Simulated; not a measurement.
A set of 12 reactions (group exchange), with CCSD(T)/CBS values in kJ/mol:

```tsv
reaction	ΔE
`CBC(C)C` + `C[Se][GaH2]` → `[CH3][GaH][Se]C` + `BC(C)C`	12.8
`[SiH3]C1N[SiH2]1` + `[OH][GeH]([OH])[OH]` → `[OH][Ge]([OH])([OH])[SiH3]` + `C1N[SiH2]1`	-10.1
`[SiH3]C[S][GaH2]` + `C=CNC` → `C=CN[CH2][GaH2]` + `[SiH3]CS`	79.2
`B[N](C)[ZnH]` + `CN(C)C` → `C[N](C)[ZnH]` + `BN(C)C`	15.0
`N=CB(O)Cl` + `N[SiH3]` → `N[SiH2]B(O)Cl` + `C=N`	30.7
`C=C=C(F)CC` + `CCC(O)CC` → `CCCCC(O)CC` + `C=C=CF`	24.1
`[OH][SnH]([OH])[Br]` + `CCCCCO` → `[OH][Sn]([OH])([OH])[Br]` + `CCCCC`	-109.8
`C/N=C(\C)S` + `[SiH3]CBS` → `CB(S)C[SiH3]` + `CC(=N)S`	-76.1
GeH₄ + `CC=[Se]` → `[GeH3][CH]=[Se]` + CH₄	-16.1
`FC(F)OC(F)F` + `F/C=C/C(F)F` → `F/C(=C/C(F)F)C(F)F` + `OC(F)F`	-15.4
`[OH][AlH][Zn][F]` + `[CH2]1[SiH2][GeH2]1` → `[F][Zn][GeH]1[CH2][SiH2]1` + `[OH][AlH2]`	-28.4
`BOC(C)F` + `[OH][GeH2][TeH]` → `[CH3][GeH]([OH])[TeH]` + `BOCF`	-19.8
```

Gas-phase electronic energies from the program, PBE0-D4/def2-TZVP geometries. CBS: MP2 limit from def2 TZ/QZ plus the TZ coupled-cluster correction, frozen cores. This one scheme is used for every species. Double bonds are as drawn, so ΔE can hold a change between cis and trans. Functionals use def2-TZVPP. B3LYP here is the variant with VWN-RPA as its local correlation; programs differ in this. Elements past krypton have def2 core potentials. For Br, Ga, Ge, Se, Sn, Te outer-core shells are correlated without core-valence functions, which leaves a few kJ/mol of doubt a bond. Scalar relativity is left out up to krypton. One conformer a species, not always the lowest.

(1) Give the mean, mean absolute and largest difference (level minus CCSD(T)/CBS, kJ/mol) for: PBE-D4, r2SCAN-D4, PBE0-D4, B3LYP-D4, B2PLYP, r2SCAN, PBE0, MP2/def2-TZVPP, SCS-MP2/def2-TZVPP, CCSD(T)/def2-TZVPP, HF/def2-QZVPP, MP2/def2-QZVPP, SCS-MP2/def2-QZVPP, HF/CBS(def2). (An estimate is asked.)

The largest T1 diagnostic in the set is 0.016, for `[OH][AlH][Zn][F]` (customary mark 0.02).

CCSD(T)/CBS is a level of theory with its own doubt, and the functionals carry their triple-zeta basis error, so these figures describe this set and don't rank the functionals.

## Answers

(1) Computed: 
```csv
level,mean,mean absolute,largest
PBE-D4,1.8,6.0,10.7
r2SCAN-D4,2.8,4.3,7.8
PBE0-D4,2.9,5.1,12.7
B3LYP-D4,2.8,4.7,9.8
B2PLYP,2.7,3.6,6.8
r2SCAN,3.1,4.6,8.1
PBE0,3.9,5.9,13.3
MP2/def2-TZVPP,-0.7,3.7,-7.2
SCS-MP2/def2-TZVPP,1.3,2.7,5.8
CCSD(T)/def2-TZVPP,1.3,2.0,5.4
HF/def2-QZVPP,10.0,10.0,37.2
MP2/def2-QZVPP,-1.3,3.5,-7.8
SCS-MP2/def2-QZVPP,0.7,2.7,5.8
HF/CBS(def2),10.0,10.0,37.4
```

Wall-clock times of runs on species here (5 to 24 atoms): PBE-D4/def2-TZVPP single point (48 runs), 0.3 to 12 s each on 2 to 4 threads, plus one NVIDIA H100 GPU for 7 of the runs; r2SCAN-D4/def2-TZVPP single point (48 runs), 0.6 to 15 s each on 2 to 4 threads, plus one NVIDIA H100 GPU for 7 of the runs; PBE0-D4/def2-TZVP relaxation (48 runs), 0.85 s to 2.4 min each on 2 to 4 threads, plus one NVIDIA H100 GPU for 11 of the runs; PBE0-D4/def2-TZVP vibrational analysis (34 runs), 1.7 s to 6.4 min each on 2 to 4 threads, plus one NVIDIA H100 GPU for 4 of the runs. They ran on various AMD EPYC, Arm Neoverse and Intel Xeon processors (where recorded). Some hosts and some GPUs were shared, so the times are rough. The program was a development build.
